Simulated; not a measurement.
Results of a calculation; reference values are marked as such.
All-electron atom: U I in [Rn] 5f3 6d1 7s2. Level of theory: Dirac Kohn-Sham, PBE, spin-unpolarised, spherical densities, finite nucleus; open shells are shared between the two j in proportion to 2j + 1; Fermi nuclear charge, rms radius 5.8571 fm (a radial shooting solver on a logarithmic mesh with Libxc functionals).

Normalised radial functions P(r) = r R(r) (large component), r in bohr:

```
   r/bohr * 7s1/2, o 6d3/2, + 6d5/2 (the largest magnitude, 0.607, reaches the edge; | marks zero, & curves that meet)
 0.002706                             & *
 0.003176                             & *
 0.003727                             & *
 0.004373                             & *
 0.005132                             & *
 0.006023                             & *
 0.007068                             & *
 0.008294                             & *
 0.009733                             &*
  0.01142                             &*
   0.0134                             &
  0.01573                             &
  0.01846                            *+o
  0.02166                            *|&
  0.02542                           * |&
  0.02983                          *  |+o
  0.03501                          *  | &
  0.04108                          *  | +o
  0.04821                           * |  +o
  0.05657                            *|   &
  0.06639                             *    &
  0.07791                             | *  &
  0.09216                             |  * &
   0.1082                             |   &o
   0.1269                             |  &
   0.1489                             o&
   0.1748                          o+*|
   0.2051                        &*   |
   0.2407                      & *    |
   0.2825                     o+ *    |
   0.3315                       &   * |
    0.389                           +o| *
   0.4565                             |  +o *
   0.5357                             |      +*o
   0.6286                             |     *    +o
   0.7377                             |*         +o
   0.8657                        *    |       o+
    1.016                   *         | o+
    1.192                 *     o +   |
    1.399               o + *         |
    1.642        o  +              *  |
    1.927    o +                      |    *
    2.261  o+                         |             *
    2.653   &                         |                    *
    3.114     &                       |                        *
    3.654        &                    |                        *
    4.288           +o                |                      *
    5.032               +o            |                  *
    5.905                   +o        |             *
    6.929                      +o     |        *
    8.132                         +o  |    *
    9.543                           & | *
     11.2                            &|*
    13.14                            +&
```

7s1/2: eigenvalue -4.236 eV, 6 radial nodes at r = 0.0154, 0.0634, 0.163, 0.357, 0.760, 1.76 bohr, <r> = 4.07 bohr, 90 % of the charge inside 5.96 bohr. 6d3/2: eigenvalue -2.642 eV, 3 radial nodes at r = 0.152, 0.408, 1.05 bohr, <r> = 3.16 bohr, 90 % of the charge inside 5.01 bohr. 6d5/2: eigenvalue -2.151 eV, 3 radial nodes at r = 0.157, 0.420, 1.09 bohr, <r> = 3.39 bohr, 90 % of the charge inside 5.40 bohr.

Time and hardware: the calculation behind this took 2.9 s of wall time on one thread (processor not recorded).
